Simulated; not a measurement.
Calculated with an electronic-structure code (gas phase, PBE0-D4/def2-TZVP geometries, no zero-point term in ΔE). CBS: MP2 limit from def2 TZ/QZ plus the TZ coupled-cluster correction, frozen cores. This one scheme is used for every species. Functionals use def2-TZVPP. B3LYP here is the variant with VWN-RPA as its local correlation; programs differ in this. HSE06 is defined as in plane-wave codes. For Ga outer-core shells are correlated without core-valence functions, which leaves a few kJ/mol of doubt a bond. Scalar relativity is left out up to krypton. One conformer a species, not always the lowest.

`[CH3][Ga]([CH3])[O][SiH3]` + `BOB` → `BOB[SiH3]` + `[CH3][Ga]([CH3])[OH]`  (formal exchange of groups at the Si–O bond)

```
             level  ΔE (kcal/mol)  difference from CCSD(T)/CBS
        r2SCANh-D4           30.3                         -0.6
          HSE06-D4           27.6                         -3.3
      CAM-B3LYP-D4           32.2                          1.3
            r2SCAN           29.5                         -1.4
             B3LYP           30.2                         -0.7
           LC-ωPBE           28.6                         -2.3
  CCSD(T)/def2-SVP           29.4                         -1.5
   CCSD/def2-TZVPP           31.7                          0.8
CCSD(T)/def2-TZVPP           31.0                          0.1
    MP2/def2-QZVPP           33.3                          2.4
       CCSD(T)/CBS           30.9                            0
```

Largest T1 diagnostic among the species: 0.013.

Leaving LDA and LC-ωPBE aside and taking each functional with its dispersion term where it has one, the values, not all of them listed here, spread over 9.4 kcal/mol, from PBE-D4 to BHLYP-D4. From PBE to PBE0 (25 % exact exchange), in def2-TZVPP and without D4, ΔE moves by +2.6 kcal/mol. The D4 term adds +1.0 kcal/mol with B3LYP and +0.6 kcal/mol with PBE0; it sums over pairs of atoms, weighted by their polarisabilities, and B3LYP, whose exchange is more repulsive, gets the larger term.

CCSD(T)/CBS has its own doubt, a few kJ/mol and more with outer-core shells, so smaller differences from it don't rank the levels.

Wall-clock times of runs on species here (7 to 14 atoms): HSE06-D4/def2-TZVPP single point, 2.4 s on 4 threads; PBE0-D4/def2-TZVPP single point (4 runs), 2.1 to 5.5 s each on 2 to 4 threads, plus one NVIDIA H100 GPU for one of the runs; MP2/def2-QZVPP single point (3 runs), 6 to 24 s each on 2 to 4 threads, plus one NVIDIA H100 GPU for one of the runs; PBE0-D4/def2-TZVP vibrational analysis (4 runs), 24 s to 2.1 min each on 2 to 4 threads, plus one NVIDIA H100 GPU for one of the runs. They ran on various AMD EPYC, Arm Neoverse and Intel Xeon processors (where recorded). Some hosts and some GPUs were shared with other jobs. The program was a development build.
